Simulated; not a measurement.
A set of 12 reactions (redistribution), with CCSD(T)/CBS values in kJ/mol:

| reaction | ΔE |
| --- | --- |
| `[AlH2][NH][SiH2][GeH3]` + `C[SiH](F)CF` → `C[SiH](F)[GeH3]` + `FC[SiH2][NH][AlH2]` | -17.8 |
| `[OH][Al]([Cl])[O][SiH3]` + `NBS` → `[SiH3][O][Al]([SH])[Cl]` + `NBO` | -28.7 |
| `O=[C](S)[SbH2]` + `CCCO[SiH3]` → `CC[CH2][SbH2]` + `O=C(S)O[SiH3]` | -76.1 |
| `[SiH3]S[SiH2]Cl` + `O[Si@@H](F)[C@@H]1CO1` → `O[SiH](F)[SiH2]Cl` + `[SiH3]SC1CO1` | 126.3 |
| `[NH2][GeH2][SiH2]F` + `C[SiH2][SiH](O)F` → `[NH2][GeH2][SiH2]O` + `C[SiH2][SiH](F)F` | -6.8 |
| `[CH3][GeH2][Se]C` + `Cl[B](Cl)[GeH3]` → `C[Se]B(Cl)Cl` + `[CH3][GeH2][GeH3]` | -48.9 |
| `[F][Ge]([F])([F])[SH]` + `[NH2][Ga]([SH])[SH]` → `[F][Ge]([F])([SH])[SH]` + `[NH2][Ga]([F])[SH]` | 12.5 |
| `CO[As]([SiH3])OC` + `BC` → `CO[AsH][SiH3]` + `BCOC` | 95.3 |
| `C[O][Al]([SH])[SH]` + `[SiH3]O[SiH](Br)O[SiH3]` → `[SiH3][O][Al]([SH])[SH]` + `CO[SiH](Br)O[SiH3]` | -8.6 |
| `C[SiH2][SiH2]Br` + `B[Se]C=O` → `C[SiH2][Se]C=O` + `B[SiH2]Br` | 53.1 |
| `B[SiH2]C(O)F` + `[SH][GaH2]` → `OC(F)[SiH2]S` + `[BH2][GaH2]` | 32.1 |
| `C[O][W](=[O])([Cl])([Cl])[Cl]` + `CC1=CC(C(F)(F)F)=[O+][Ti-]([OH])([OH])([F])[O]1` → `C[O][W](=[O])([OH])([Cl])[Cl]` + `CC1=CC(C(F)(F)F)=[O+][Ti-]([OH])([F])([Cl])[O]1` | -14.6 |

Gas-phase electronic energies from the program, PBE0-D4/def2-TZVP geometries. CCSD(T)/CBS is the MP2 limit (def2-TZVPP, def2-QZVPP) plus CCSD(T) − MP2 in def2-TZVPP, frozen cores. This one scheme is used for every species. Functionals use def2-TZVPP. B3LYP here is the variant with VWN-RPA as its local correlation; programs differ in this. Elements past krypton have def2 core potentials. For As, Br, Ga, Ge, Sb, Se, Ti, W outer-core shells are correlated without core-valence functions, which leaves a few kJ/mol of doubt a bond. Scalar relativity is left out up to krypton. Each species was taken in one conformer, which may not be the lowest. Close contacts that the SMILES don't draw, and that count in the energies: Al···F 2.01 Å in `FC[SiH2][NH][AlH2]`.

Give the mean, mean absolute and largest difference (level minus CCSD(T)/CBS, kJ/mol) for: PBE0-D4, B3LYP-D4, ωB97X-V, ωB97M-V, B2PLYP, r2SCAN, PBE0, SCS-MP2/def2-TZVPP, CCSD/def2-TZVPP, CCSD(T)/def2-TZVPP, HF/def2-QZVPP, SCS-MP2/def2-QZVPP, MP2/CBS(def2), CCSD/CBS(def2). (An estimate is asked.)

The calculation gave: 
| level | mean | mean absolute | largest |
| --- | --- | --- | --- |
| PBE0-D4 | -2.1 | 3.6 | -11.1 |
| B3LYP-D4 | -0.1 | 2.8 | -9.0 |
| ωB97X-V | -1.7 | 2.6 | -6.9 |
| ωB97M-V | -1.5 | 2.1 | -4.1 |
| B2PLYP | 0.4 | 2.1 | 5.9 |
| r2SCAN | -1.8 | 2.5 | -5.9 |
| PBE0 | -2.2 | 3.8 | -13.0 |
| SCS-MP2/def2-TZVPP | 1.4 | 2.5 | 4.1 |
| CCSD/def2-TZVPP | 0.0 | 2.4 | -5.1 |
| CCSD(T)/def2-TZVPP | 0.1 | 1.7 | 3.2 |
| HF/def2-QZVPP | 0.2 | 9.5 | 16.5 |
| SCS-MP2/def2-QZVPP | 1.5 | 2.4 | 5.6 |
| MP2/CBS(def2) | 1.1 | 3.7 | 10.0 |
| CCSD/CBS(def2) | -0.1 | 1.6 | -3.7 |

The largest T1 diagnostic in the set is 0.021, for `C[O][W](=[O])([OH])([Cl])[Cl]` (customary mark 0.02).

CCSD(T)/CBS is a level of theory with its own doubt, and the functionals carry their triple-zeta basis error, so these figures describe this set and don't rank the functionals.

Wall-clock times of runs on species here (5 to 20 atoms): PBE0-D4/def2-TZVPP single point (48 runs), 1.1 to 10 s each on 2 to 11 threads, plus one NVIDIA H100 GPU for 7 of the runs; CCSD(T)/def2-QZVPP single point (3 runs), 6.5 to 43 s each on one NVIDIA H100 GPU, with 2 threads; wB97X-V/def2-TZVPP single point (48 runs), 2.6 to 22 s each on 2 to 11 threads, plus one NVIDIA H100 GPU for 7 of the runs; wB97M-V/def2-TZVPP single point (48 runs), 3.7 to 27 s each on 2 to 11 threads, plus one NVIDIA H100 GPU for 7 of the runs; PBE0-D4/def2-TZVP relaxation (48 runs), 8 s to 2.6 min each on 2 to 11 threads, plus one NVIDIA H100 GPU for 8 of the runs; PBE0-D4/def2-TZVP vibrational analysis (29 runs), 30 s to 13 min each on 2 to 4 threads, plus one NVIDIA H100 GPU for 2 of the runs. They ran on various AMD EPYC, Arm Neoverse and Intel Xeon processors (where recorded). Some hosts and some GPUs were shared, and the program was a development build.
